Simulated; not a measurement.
Total energies of Ag(PMe2H)H (C2H8AgP) from the program at PBE0-D4/def2-TZVPD, gas phase (1 Eh = 27.2114 eV = 2625.5 kJ/mol). The reference geometry is relaxed at PBE0-D4/def2-SVP.

```xyz
12

Ag   -2.121    1.354    0.643
P    -0.087    0.047    0.512
C    -0.217   -1.573   -0.336
C     1.344    0.858   -0.298
H     0.496   -0.346    1.747
H    -0.964   -2.192    0.181
H     0.745   -2.106   -0.362
H    -0.570   -1.408   -1.365
H     1.062    1.132   -1.325
H     1.589    1.783    0.243
H     2.229    0.205   -0.326
H    -3.506    2.246    0.687
```

| state | geometry | energy (Eh) |
| --- | --- | --- |
| charge 0 singlet | reference | -569.19006 |
| charge -1 doublet | reference | -569.17022 |
| free Ag atom (doublet) | – | -146.96650 |
| free P atom (quartet) | – | -341.13519 |
| free C atom (triplet) | – | -37.80543 |
| free H atom (doublet) | – | -0.50104 |

In the def2 sets Ag takes a core potential; there is no spin–orbit coupling.

Task: Work out the vertical electron affinity, to the doublet.

Result: E(charge 0 singlet) − E(charge -1 doublet) = -569.19006 − (-569.17022) = -0.01984 Eh = -0.54 eV; negative, so the extra electron isn't bound.

Task: What is the binding energy per atom against free atoms?

Result: Atoms: 1 × (-146.96650) + 1 × (-341.13519) + 2 × (-37.80543) + 8 × (-0.50104) = -567.72087 Eh. Binding: -567.72087 − (-569.19006) = 1.46919 Eh = 39.98 eV, or 3.33 eV for each of 12 atoms (no zero-point energy, no counterpoise term).

At PBE0-D4/def2-TZVPD the highest occupied level of the charge -1 doublet lies above zero (up to 1.75 eV). By energy differences it is unbound by 0.54 eV (vertical, against the charge 0 singlet, at PBE0-D4/def2-TZVPD) and held by the finite basis.

Of two timed runs behind this (PBE0-D4/def2-TZVPD single point; inputs of 12 atoms), the shorter needed 8 s of wall time and the longer 47 s, on 4 threads of Intel Xeon at 2.5 GHz. Launch command: `dft run in.yaml --threads 4 --pin off --events-out ev --progress --plain --max-ram 3916MiB`. The hosts were shared, and the program was a development build.
